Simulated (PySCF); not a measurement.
C$_{2}$H$_{3}$AlBrCl (SMILES C=[CH][Al]([Cl])[Br]), singlet, geometry from GFN2-xTB (such geometries of metal compounds can be far from the true shape); PySCF with PBE0/6-31G, IEF-PCM(dichloromethane).

PySCF was given this input:
```python
from pyscf import gto, scf, dft, solvent

mol = gto.M(
    atom='''
Al    0.431108    0.122013   -0.533880
Cl    1.493457    1.816522   -0.841883
Br   -0.905282   -0.026991    1.286794
C     0.442295   -1.467628   -1.699161
C    -0.296181   -2.537074   -1.406647
H     1.052832   -1.497668   -2.601872
H    -0.314532   -3.426162   -2.022882
H    -0.923312   -2.570311   -0.525735
''',
    basis='6-31g',
    charge=0,
    spin=0,
    verbose=4,
)

mf = dft.RKS(mol)
mf.xc = 'pbe0'
mf = mf.PCM()
mf.with_solvent.method = 'IEF-PCM'
mf.with_solvent.eps = 8.93
mf.with_solvent.lebedev_order = 11
mf.kernel()
```

Question: Write the output that PySCF gives for this input, abridged.

Answer: 
```
PySCF version 2.14.0

[INPUT] verbose = 4
[INPUT] num. atoms = 8
[INPUT] num. electrons = 80
[INPUT] charge = 0
[INPUT] spin (= nelec alpha-beta = 2S) = 0
[INPUT] symmetry False subgroup None
[INPUT] Mole.unit = angstrom
[INPUT] Symbol           X                Y                Z      unit          X                Y                Z       unit  Magmom
[...]
nuclear repulsion = 426.377311914339
number of shells = 41
number of NR pGTOs = 238
number of NR cGTOs = 77
basis = 6-31g
ecp = {}

******** <class 'pyscf.solvent._attach_solvent.PCMRKS'> ********
method = PCMRKS
initial guess = minao
damping factor = 0
level_shift factor = 0
DIIS = <class 'pyscf.scf.diis.CDIIS'>
diis_start_cycle = 1
diis_space = 8
diis_damp = 0
SCF conv_tol = 1e-09
SCF conv_tol_grad = None
SCF max_cycles = 50
direct_scf = True
direct_scf_tol = 1e-13
XC library pyscf.dft.libxc version 7.1.2
    S. Lehtola, C. Steigemann, M. J. T. Oliveira, and M. A. L. Marques,  SoftwareX 7, 1–5 (2018)
XC functionals = pbe0
    C. Adamo and V. Barone,  J. Chem. Phys. 110, 6158 (1999)
    M. Ernzerhof and G. E. Scuseria,  J. Chem. Phys. 110, 5029 (1999)
radial grids:
    Treutler-Ahlrichs [JCP 102, 346 (1995); DOI:10.1063/1.469408] (M4) radial grids

becke partition: Becke, JCP 88, 2547 (1988); DOI:10.1063/1.454033
pruning grids: <function nwchem_prune>
grids dens level: 3
symmetrized grids: False
atomic radii adjust function: <function treutler_atomic_radii_adjust>
small_rho_cutoff = 0
******** <class 'pyscf.solvent.pcm.PCM'> (In testing) ********

WARN: PCM is an experimental feature. It is still in testing.
Features and APIs may be changed in the future.

lebedev_order = 11 (50 grids per sphere)
eps = 8.93
frozen = False
Set gradient conv threshold to 3.16228e-05
Initial guess from minao.
tot grids = 116144
PCM E_diel = -0.000879978595006945
Solvent Energy = -0.000879978595006945
init E= -3353.12896777748
[...]
PCM E_diel = -0.0179217700787303
Solvent Energy = -0.0179217700787303
cycle= 1 E= -3353.73791041038  delta_E= -0.609  |g|= 0.418  |ddm|= 2.76
[...]
PCM E_diel = -0.00583947995408117
Solvent Energy = -0.00583947995408117
cycle= 2 E= -3353.74731333622  delta_E= -0.0094  |g|= 0.404  |ddm|= 1.22
[...]
PCM E_diel = -0.00979589209182566
Solvent Energy = -0.00979589209182566
cycle= 3 E= -3353.79210719149  delta_E= -0.0448  |g|= 0.0227  |ddm|= 0.541
[...]
PCM E_diel = -0.0102820925774824
Solvent Energy = -0.0102820925774824
cycle= 4 E= -3353.79220030238  delta_E= -9.31e-05  |g|= 0.0165  |ddm|= 0.0504
[...]
PCM E_diel = -0.0101572775586731
Solvent Energy = -0.0101572775586731
cycle= 5 E= -3353.7922716629  delta_E= -7.14e-05  |g|= 0.00386  |ddm|= 0.0182
[...]
PCM E_diel = -0.0101407513646937
Solvent Energy = -0.0101407513646937
cycle= 6 E= -3353.79227568127  delta_E= -4.02e-06  |g|= 0.00113  |ddm|= 0.00484
[...]
PCM E_diel = -0.01013256543043
Solvent Energy = -0.01013256543043
cycle= 7 E= -3353.79227601183  delta_E= -3.31e-07  |g|= 8.68e-05  |ddm|= 0.00124
[...]
PCM E_diel = -0.0101341925632844
Solvent Energy = -0.0101341925632844
cycle= 8 E= -3353.79227601433  delta_E= -2.5e-09  |g|= 1.93e-05  |ddm|= 0.000183
[...]
PCM E_diel = -0.0101342172958776
Solvent Energy = -0.0101342172958776
cycle= 9 E= -3353.79227601444  delta_E= -1.09e-10  |g|= 9.54e-06  |ddm|= 4.92e-05
[...]
PCM E_diel = -0.0101341849919462
Solvent Energy = -0.0101341849919462
Extra cycle  E= -3353.79227601444  delta_E= -2.73e-12  |g|= 9.53e-06  |ddm|= 2.82e-05
converged SCF energy = -3353.79227601444
```
